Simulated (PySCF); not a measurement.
Question: Give a PBE0-D3(BJ)/def2-SVP geometry of `Cl[c-]12->[Os+3]3456789(<-[cH]%10[cH]->3[cH]->4[cH-]->5[cH]->6%10)<-[cH]([cH]->7[cH]->81)[cH]->92` ([OsCp(C5H4Cl)]+) [radical]. (Charge +1 and doublet state.)

Answer: 
```xyz
21
C10H9ClOs angstrom
Os    -0.1457    0.0440    0.0020
C      0.7931    1.0345    1.7672
C      1.1889   -0.3394    1.7360
C      0.0248   -1.1570    1.8821
C     -1.0987   -0.2908    1.9708
C     -0.6234    1.0709    1.8969
H      1.4539    1.8971    1.6933
H      2.2097   -0.7045    1.6198
H      0.0023   -2.2456    1.9100
H     -2.1358   -0.6061    2.0858
H     -1.2332    1.9722    1.9556
C     -1.1354    0.2676   -1.9993
Cl    -2.7512    0.7759   -2.1022
C     -0.7163   -1.0885   -1.8169
C      0.7094   -1.0561   -1.6950
C      1.1418    0.3079   -1.7545
C     -0.0082    1.1448   -1.9169
H     -1.3579   -1.9670   -1.8473
H      1.3510   -1.9298   -1.5837
H      2.1717    0.6593   -1.6983
H     -0.0275    2.2265   -2.0350
```

Any rigid rotation of these coordinates is as good. Atoms count from 1 in this order. The C–C distances run from 1.421 Å (C4–C5) to 1.444 Å (C5–C6), a spread of 0.023 Å. The 10 C–Os bonds span 2.194 Å (Os1–C16) to 2.244 Å (Os1–C12), a spread of 0.050 Å. Os1 (osmium bonded to 10 C) has angles from 37.2° to 171.6°.

Bonds between heavy atoms (Å): Os1–C2 2.231, Os1–C3 2.221, Os1–C4 2.238, Os1–C5 2.213, Os1–C6 2.208, Os1–C12 2.244, Os1–C14 2.217, Os1–C15 2.196, Os1–C16 2.194, Os1–C17 2.217, C2–C3 1.430, C2–C6 1.423, C3–C4 1.430, C4–C5 1.421, C5–C6 1.444, C12–Cl13 1.697, C12–C14 1.431, C12–C17 1.431, C14–C15 1.431, C15–C16 1.432, C16–C17 1.432.

Method: PBE0-D3(BJ)/def2-SVP geometry optimisation, gas phase, def2 core potentials past Kr in PySCF 2.14.0.

Not checked by PBE0-D3(BJ)/def2-SVP frequencies. ⟨S²⟩ = 0.756 (exact for a doublet: 0.75). Torsions: Os1–C2–C3–Os1 0°, Os1–C2–C6–Os1 0°, Os1–C3–C4–Os1 0°, Os1–C4–C5–Os1 0°, Os1–C5–C6–Os1 0°.

On Intel Xeon 6975P-C, one thread, on a shared host, this took 31 min and 1.7 GiB of memory at its peak. This is the geometry optimisation.

For an open-shell metal species like this, the optimisation's SCF solution wasn't tested for stability and no frequencies at its level were run, so a lower state or another shape may exist.
